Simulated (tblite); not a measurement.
C4H11N2OSi (doublet state).
Z-matrix (Å and degrees, GFN2-xTB geometry), rows numbered from 1:
```
C 
N   1  1.3717
C   2  1.4402  1  115.27
Si  2  1.7374  1  124.44  3   166.84
N   4  1.7496  2  103.45  1    38.11
C   5  1.3464  4  113.60  2   176.94
C   6  1.5086  5  116.92  4  -178.30
O   6  1.2157  5  118.91  4     1.29
H   1  1.0698  2  118.97  3  -164.74
H   1  1.0711  2  119.16  3     0.83
H   3  1.0913  2  110.22  1   -46.74
H   3  1.0942  2  110.95  1    73.25
H   3  1.0861  2  109.93  1  -166.99
H   4  1.4560  2  106.15  1   154.67
H   4  1.4661  2  113.51  1   -78.06
H   5  1.0066  4  126.30  2     0.02
H   7  1.0860  6  109.84  5  -174.99
H   7  1.0881  6  110.23  5   -54.14
H   7  1.0886  6  109.33  5    65.21
```

Method: GFN2-xTB as coded in tblite; computed harmonic values from a numerical Hessian at the method's own geometry, unscaled. Against measured fundamentals such values can be off by several per cent, at times by over 20. Modes of hydrogen on silicon can be 10 to 20 % off. One conformer, not necessarily the lowest. Open shells enter through the occupations alone, without spin polarisation, and single modes of such species can be off by tens of per cent.

Harmonic wavenumbers (cm⁻¹): 49.2, 68.5, 74.9, 93.4, 119.2, 134.8, 150.8, 231.8, 262.0, 281.4, 343.9, 372.8, 413.1, 506.7, 524.9, 571.3, 584.6, 640.7, 692.5, 743.7, 780.3, 831.0, 958.1, 995.1, 998.3, 1003.2, 1065.7, 1093.7, 1174.6, 1253.7, 1345.7, 1365.7, 1388.9, 1411.7, 1428.5, 1456.7, 1466.7, 1479.6, 1495.6, 1712.0, 2228.1, 2328.9, 2929.5, 2979.0, 3020.0, 3025.7, 3042.9, 3063.0, 3140.9, 3185.0, 3472.4.

A = 4284, B = 863.3, C = 750.5 MHz; mass 131.064 u (most abundant isotopes); point group C1, symmetry number 1; spin multiplicity 2.

Q: Zero-point energy?

A: ½Σν̃ = 31990 cm⁻¹ = 91.46 kcal/mol.

Q: What is S at 500 K and 1 bar for an ideal gas of classical rigid rotors and harmonic oscillators?

A: Translation 43.12, rotation 30.68, vibration 60.27, spin (R ln 2) 1.38: S = 135.5 cal/(mol K).

Q: And Cp and H(500 K) − H(0)?

A: Cp = 59.88 cal/(mol K), of which vibrations give 51.93 (their classical limit is 51 R = 101.3); H(500 K) − H(0) = 18.63 kcal/mol without the zero-point energy, 14.66 from vibrations.

Q: Blend soft modes into free rotors: weight 1/[1 + (100 cm⁻¹/ν̃)⁴] for the oscillator and the rest for a rotor with moment μB/(μ + B), μ = h/(8π²ν), B = 10⁻⁴⁴ kg m². What vibrational entropy results?

A: 55.03 cal/(mol K) in place of 60.27, which changes −T·S at 500 K by +2.62 kcal/mol.

Q: Which modes carry the vibrational entropy at 500 K?

A: 49.2 cm⁻¹: 5.87; 68.5 cm⁻¹: 5.22; 74.9 cm⁻¹: 5.04; 93.4 cm⁻¹: 4.60; 119.2 cm⁻¹: 4.12; 134.8 cm⁻¹: 3.88 cal/(mol K); the other 45 give 31.53 together.

Q: How do the functions run with temperature in this model?

A: 
| T (K) | S (cal/(mol K)) | Cp (cal/(mol K)) | H − H(0) (kcal/mol) | G − H(0) (kcal/mol) | ln q(vib) |
| --- | --- | --- | --- | --- | --- |
| 150 | 84.8 | 28.4 | 2.80 | -9.92 | 4.26 |
| 250 | 101.7 | 38.6 | 6.16 | -19.27 | 7.74 |
| 298.15 | 108.9 | 43.3 | 8.13 | -24.35 | 9.33 |
| 400 | 122.9 | 52.3 | 13.01 | -36.17 | 12.56 |
| 600 | 146.9 | 66.2 | 24.94 | -63.22 | 18.47 |
| 900 | 176.6 | 79.9 | 47.02 | -111.91 | 26.39 |

q(vib) and H(0) count from the zero-point level.

Q: What must be added to the electronic energy to get the Gibbs energy at 500 K and 1 bar?

A: ZPE + [H(500 K) − H(0)] − T·S = 91.46 + 18.63 − 67.73 = 42.36 kcal/mol.

Hindered rotation and anharmonicity are outside this model. Other conformers, if any are populated, would add a mixing term that is left out. The structure is chiral; the term R ln 2 for an equal mix with its mirror image is left out.

The GFN2-xTB harmonic vibrations run behind this (19 atoms in its input) took 1.1 s on one thread of Arm Neoverse N1. The host was shared with other jobs.
